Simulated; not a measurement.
Input (B3LYP-D3(BJ)/def2-TZVP):

Input:
```yaml
crystal:
  periodic: [false, false, false]
  atoms:
    - {symbol: F, position_ang: [-0.81996245, -1.16936657, -0.25106600]}
    - {symbol: As, position_ang: [0.00416275, -0.00544241, 0.71153603]}
    - {symbol: F, position_ang: [1.42838964, -0.09319254, -0.24883455]}
    - {symbol: F, position_ang: [-0.62749142, 1.31371772, -0.19230909]}
basis:
  gaussian:
    orbitals: def2-TZVP
hamiltonian:
  xc: b3lyp
  dispersion: d3bj
relax: {f_tol: 0.002, max_steps: 150}
```

End of the output:

```
mean field evaluation 2: about -68977.5386 eV, gradient 1.2e2 eV
mean field evaluation 4: about -68998.8225 eV, gradient 9.8e-1 eV
mean field evaluation 8: about -68998.8267 eV, gradient 4.3e-2 eV
mean field evaluation 16: about -68999.0490 eV, gradient 1.8e-4 eV
mean field -68999.04903764 eV, -2535.6682828980 hartree, gradient 4.8e-5 eV, S^2 0.000000; 0 other end points of the search recorded, 0 dependent functions left out
the calculation of the forces begins
reference -68999.04918910 eV, -2535.6682884642 hartree; 30, 30 occupied and 111, 111 virtual orbitals, 884 factors
relax step   1: F+E_penalty+E_count = -68999.14013438 eV  Δ(F+E_penalty+E_count) = +0.000e0 eV  max|allowed force component| = 4.936e-1 eV/Å  Δτ_max = 0.0000 Å  (27 SCF iters, accepted)
these checks for a lower state are left out or cut short: starts, cluster_reference, orbital_swaps, neighbouring_geometries, increment
integrals: 0.05 GiB planned
884 factors; their error is unknown
mean field: 0.52 GiB planned
mean field -68999.09525717 eV, -2535.6699814344 hartree, gradient 3.3e-6 eV, S^2 0.000000; 0 other end points of the search recorded, 0 dependent functions left out
the calculation of the forces begins
reference -68999.09540863 eV, -2535.6699870004 hartree; 30, 30 occupied and 111, 111 virtual orbitals, 884 factors
relax step   2: F+E_penalty+E_count = -68999.18573889 eV  Δ(F+E_penalty+E_count) = -4.560e-2 eV  max|allowed force component| = 2.055e-1 eV/Å  Δτ_max = 0.0461 Å  (30 SCF iters, accepted)
these checks for a lower state are left out or cut short: starts, cluster_reference, orbital_swaps, neighbouring_geometries, increment
integrals: 0.05 GiB planned
884 factors; their error is unknown
mean field: 0.52 GiB planned
mean field evaluation 32: about -68999.0960 eV, gradient 1.7e-5 eV
mean field -68999.09597913 eV, -2535.6700079658 hartree, gradient 1.7e-5 eV, S^2 0.000000; 0 other end points of the search recorded, 0 dependent functions left out
the calculation of the forces begins
reference -68999.09613065 eV, -2535.6700135344 hartree; 30, 30 occupied and 111, 111 virtual orbitals, 884 factors
relax step   3: F+E_penalty+E_count = -68999.18642979 eV  Δ(F+E_penalty+E_count) = -6.909e-4 eV  max|allowed force component| = 4.229e-2 eV/Å  Δτ_max = 0.0022 Å  (32 SCF iters, accepted)
these checks for a lower state are left out or cut short: starts, cluster_reference, orbital_swaps, neighbouring_geometries, increment
integrals: 0.05 GiB planned
884 factors; their error is unknown
mean field: 0.52 GiB planned
mean field -68999.09602704 eV, -2535.6700097267 hartree, gradient 1.7e-5 eV, S^2 0.000000; 0 other end points of the search recorded, 0 dependent functions left out
the calculation of the forces begins
reference -68999.09617859 eV, -2535.6700152960 hartree; 30, 30 occupied and 111, 111 virtual orbitals, 884 factors
relax step   4: F+E_penalty+E_count = -68999.18646579 eV  Δ(F+E_penalty+E_count) = -3.600e-5 eV  max|allowed force component| = 3.629e-4 eV/Å  Δτ_max = 0.0008 Å  (32 SCF iters, accepted)
integrals: 0.05 GiB planned
884 factors; their error is unknown
mean field: 0.52 GiB planned
mean field -68999.09602704 eV, -2535.6700097267 hartree, gradient 1.7e-5 eV, S^2 0.000000; 1 other end points of the search recorded, 0 dependent functions left out
the calculation of the forces begins
reference -68999.09617859 eV, -2535.6700152960 hartree; 30, 30 occupied and 111, 111 virtual orbitals, 884 factors
Total energy: -68999.18661734 eV, -2535.6733388588 hartree
Atom 0 at    -0.845295    -1.207714    -0.237662 Å, force     0.000130     0.000114     0.000049 eV/Å
Atom 1 at     0.003458    -0.004796     0.669880 Å, force    -0.000018    -0.000363     0.000214 eV/Å
Atom 2 at     1.474013    -0.097154    -0.235618 Å, force     0.000052    -0.000059    -0.000073 eV/Å
Atom 3 at    -0.647078     1.355381    -0.177273 Å, force    -0.000164     0.000308    -0.000190 eV/Å
Dipole moment:     0.005882    -0.013267     0.544430 e Å
```
